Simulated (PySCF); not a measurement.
Cards and structures have been mixed up. Pair them.

Structures:
1. `N#C/C=C/C#N`
2. `C(C(OC)=O)(F)=C(F)F`
3. `C/C=C(C=O)/C=C\C=O`

Card P (geometry GFN2-xTB):
* Rotational constants A, B, C: 46.496, 1.517, 1.469 GHz
* Static isotropic polarisability (B3LYP/def2-SVPD): 60.1 au
* Core binding energies (ΔSCF SCAN, pcX-2 on the ionised atom, pcseg-1 elsewhere, spin-free X2C): C1s 293.0 (×2), C1s 293.0 (×2), N1s 405.6 (×2) eV
* Point group: C2h
* Dipole moment (B3LYP/def2-SVPD): 0.00 D

Card Q (geometry GFN2-xTB):
* Rotational constants A, B, C: 3.326, 1.040, 0.796 GHz
* Static isotropic polarisability (CAM-B3LYP/def2-SVPD): 59.9 au
* Lowest singlet excitation (TDDFT CAM-B3LYP/def2-SVPD): 5.43 eV (228 nm, f = 0.000)
* Lowest triplet excitation (Tamm–Dancoff) (TDA CAM-B3LYP/def2-SVPD): 3.81 eV
* Dipole moment (CAM-B3LYP/def2-SVPD): 1.89 D
* HOMO energy (CAM-B3LYP/def2-SVPD): -9.51 eV
* Strongest line among the 8 lowest singlet transitions (TDDFT CAM-B3LYP/def2-SVPD): S2 at 6.27 eV (198 nm, f = 0.366)

Card R (geometry GFN2-xTB):
- Rotational constants A, B, C: 2.344, 1.030, 0.747 GHz
- Static isotropic polarisability (CAM-B3LYP/def2-SVPD): 94.2 au
- Point group: C1
- Lowest singlet excitation (TDDFT CAM-B3LYP/def2-SVPD): 3.70 eV (335 nm, f = 0.005)
- Lowest triplet excitation (Tamm–Dancoff) (TDA CAM-B3LYP/def2-SVPD): 2.95 eV
- Strongest line among the 8 lowest singlet transitions (TDDFT CAM-B3LYP/def2-SVPD): S7 at 6.60 eV (188 nm, f = 0.281)

All species are isolated and taken at one optimised geometry, non-relativistic unless stated; the electronic structure was computed with PySCF and density fitting.

Q: Which card belongs to which structure?

A: P = 1, Q = 2, R = 3. What ties each card to its structure:
- 1 (card P), C4H2N2, monoisotopic mass 78.0 u, 6 heavy atoms: core lines of C and N; point group C2h; an asymmetric top with C = 1.469 GHz, the highest such constant on the cards; polarisability 60.1 au for 40 electrons; a dipole under 0.05 D.
- 2 (card Q), C4H3F3O2, monoisotopic mass 140.0 u, 9 heavy atoms: an asymmetric top with C = 0.796 GHz; polarisability 59.9 au for 70 electrons; dipole 1.89 D.
- 3 (card R), C7H8O2, monoisotopic mass 124.1 u, 9 heavy atoms: point group C1; an asymmetric top with C = 0.747 GHz, the lowest such constant on the cards; polarisability 94.2 au for 66 electrons.

Time and hardware: 4 timed runs behind this (inputs of 8 to 17 atoms) needed 11 to 62 s of wall time each, on one thread (processor not recorded). For example: TDDFT B3LYP/def2-SVPD (8 atoms), 11 s; TDDFT CAM-B3LYP/def2-SVPD (2 runs, 12 to 17 atoms), 38 to 62 s each. The times give a sense of scale, and aren't a controlled comparison.
